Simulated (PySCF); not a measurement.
Molecular orbitals of TeAt⁺

PW91 at R = 2.681 Å; PySCF, scalar-relativistic core potentials, basis sets Te def2-SVP with ECP28, At def2-SVP with ECP60. State: ³Σ⁻ (triplet), unpaired electrons π ↑↑. Only the outer orbitals are listed, counted within each symmetry, core potentials removing the inner ones.

| spin | orbital | occ. | ε (eV) | on Te (%) | main shells (%) |
| --- | --- | --- | --- | --- | --- |
| α | 7σ | 1 | -26.27 | 10 | 89 At s |
| α | 8σ | 1 | -22.21 | 87 | 87 Te s, 9 At s |
| α | 9σ | 1 | -14.98 | 49 | 49 At p, 44 Te p |
| α | 5π | 1 | -13.58 | 47 | 52 At p, 46 Te p |
| α | 5π | 1 | -13.58 | 47 | 52 At p, 46 Te p |
| α | 6π | 1 | -11.86 | 53 | 53 Te p, 47 At p |
| α | 6π | 1 | -11.86 | 53 | 53 Te p, 47 At p |
| α | 10σ | 0 | -9.38 | 54 | 52 Te p, 44 At p |
| α | 11σ | 0 | -1.63 | 74 | 50 Te s, 16 Te d, 15 At d |
| α | 7π | 0 | -0.62 | 55 | 54 Te d, 44 At d |
| β | 7σ | 1 | -25.96 | 8 | 90 At s |
| β | 8σ | 1 | -21.31 | 87 | 87 Te s |
| β | 9σ | 1 | -14.62 | 47 | 51 At p, 41 Te p |
| β | 5π | 1 | -12.92 | 27 | 72 At p, 26 Te p |
| β | 5π | 1 | -12.92 | 27 | 72 At p, 26 Te p |
| β | 6π | 0 | -10.83 | 72 | 72 Te p, 27 At p |
| β | 6π | 0 | -10.83 | 72 | 72 Te p, 27 At p |
| β | 10σ | 0 | -8.97 | 57 | 55 Te p, 41 At p |

Problem. Which are the highest filled and the lowest empty level, where do they sit, and how wide is the gap?

Solution. Highest filled α 6π at -11.86 eV (in %: 53 Te p, 47 At p); lowest empty β 6π at -10.83 eV (in %: 72 Te p, 27 At p); the gap at PW91 is 1.03 eV. Both belong to one degenerate shell, split only by its one-sided filling, so this is no excitation gap.

* bond order (Mayer): 1.83
* ⟨S²⟩: 2.002
* charge on Te (Mulliken, basis-dependent): 0.56
* charge on Te (Löwdin, basis-dependent): 0.52
* dipole moment (positive dipole points towards At; it is taken about the centre of mass and depends on that origin): -1.81 D

Spin–orbit coupling is left out, which matters for elements this heavy, above all for dissociation energies. The state is the lowest determinant that a PBE0 search found; another state may lie lower at other levels.
